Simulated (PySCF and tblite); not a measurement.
Results of a calculation; reference values are marked as such.
System: C6H7FO2, numbered as in [CH:1]#[C:2][C@@H:3]([CH3:4])[C@@H:5]([F:6])[C:7](=[O:8])[OH:9].

Motion: shift of H on O9 from O9 to O8. GFN2-xTB gives an electronic barrier of 34.5 kcal/mol and a reaction energy of 0.0 kcal/mol.

Tunnelling of the moving H, left out here, will speed the real process. In real samples such hydrogens mostly exchange between molecules or through solvent, far faster than by this path.

BP86/pcSseg-1 + D3(BJ) on B3LYP-D3(BJ)/def2-SVP geometries gives 29.2 kcal/mol and k(298 K) = 3.9×10⁻⁷ s⁻¹.

Question: What does PBE0/6-31++G** + D3(BJ) give on B3LYP-D3(BJ)/def2-SVP geometries?

Answer: A barrier of 34.6 kcal/mol, 5.5 above the first DFT barrier (from unrounded values), a reaction energy of 0.2 kcal/mol and, with GFN2-xTB thermal terms, ΔG‡(298 K) = 31.7 kcal/mol and k = 3.8×10⁻¹¹ s⁻¹ (1 equivalent path).

Programs: tblite and PySCF.

The run behind this (16 atoms in its input) took 12 min of wall time on one thread of AMD EPYC 9R14, with a peak memory of 0.9 GiB. The host was shared, so the time is rough.
